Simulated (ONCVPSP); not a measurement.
**arsenic (As) ONCV: all-electron and pseudo phase curves**

ONCVPSP 4.0.1 input, shortened (lines: element, Z, core and valence counts, functional; n l f; lmax; l rc ep ncon nbas qcut; lloc lpopt rc5 dvloc0; l nproj debl; icmod fcfact rcfact), PBEsol, scalar-relativistic:

```
  As 33.00    5    3  -116133      upf
    1    0    2.00
    2    0    2.00
    2    1    6.00
    3    0    2.00
    3    1    6.00
    3    2   10.00
    4    0    2.00
    4    1    3.00
    2
    0    1.65    0.00    4    8    4.90
    1    2.05    0.00    5    8    4.90
    2    0.80    0.00    4    9   20.20
    4    5    0.50    0.00
    0    1    2.00
    1    3    3.60
    2    2    2.80
    3    3.00    1.15
```

The phase is arctan(r·R′/R) of the radial function R(r), unwrapped; energies in Ha, scanned from -3 to 5 Ha. A pole is an energy at which the radial function vanishes at the test radius. The pseudo phase is shifted by a multiple of π to meet the all-electron one at the reference energy, and phase errors are pseudo minus all-electron; the curves can meet again beyond the range given. Levels narrower than the energy grid can be missing from the lists of poles.

```json
{"channel": "s", "radius (bohr)": "1.67", "reference energy (Ha)": "-0.53", "poles, all-electron": "2.11", "poles, pseudo": "1.36, 3.69", "unbroken range about the reference energy with phases within 0.05 rad": "below 1.1", "phase error 1 Ha above the reference energy (rad)": "-0.016"}
{"channel": "p", "radius (bohr)": "2.09", "reference energy (Ha)": "-0.19", "poles, all-electron": "1.24", "poles, pseudo": "1.24", "unbroken range about the reference energy with phases within 0.05 rad": "below 1.6", "phase error 1 Ha above the reference energy (rad)": "-0.000"}
{"channel": "d", "radius (bohr)": "0.81", "reference energy (Ha)": "-1.49", "poles, all-electron": "1.71", "poles, pseudo": "1.71", "unbroken range about the reference energy with phases within 0.05 rad": "the whole range", "phase error 1 Ha above the reference energy (rad)": "-0.000"}
```

Note: ghosts flagged at negative energy: s at -747.5 eV; GHOST(+) flagged for p at 44.1 eV. A true bound ghost makes a file unfit for plane-wave use.

Phases in the p channel:

```tsv
E (Ha)	all-electron	pseudo
-2.98	1.295	1.294
-2.76	1.278	1.277
-2.54	1.257	1.256
-2.32	1.232	1.231
-2.10	1.201	1.200
-1.88	1.161	1.160
-1.66	1.108	1.107
-1.44	1.034	1.033
-1.22	0.924	0.923
-1.00	0.749	0.748
-0.78	0.448	0.447
-0.56	-0.038	-0.038
-0.34	-0.580	-0.580
-0.12	-0.955	-0.955
0.10	-1.176	-1.176
0.32	-1.311	-1.311
0.54	-1.402	-1.402
0.76	-1.468	-1.468
0.98	-1.520	-1.520
1.20	-1.564	-1.564
1.42	-1.603	-1.604
1.64	-1.640	-1.627
1.86	-1.677	-1.676
2.08	-1.718	-1.717
2.30	-1.765	-1.764
2.52	-1.823	-1.823
2.74	-1.901	-1.901
2.96	-2.019	-2.018
3.18	-2.215	-2.215
3.40	-2.583	-2.583
3.62	-3.205	-3.205
3.84	-3.786	-3.786
4.06	-4.111	-4.111
4.28	-4.285	-4.285
4.50	-4.390	-4.390
4.72	-4.459	-4.459
4.94	-4.508	-4.508
```

The ONCVPSP run behind this took 5.3 s of wall time on one thread (processor not recorded).
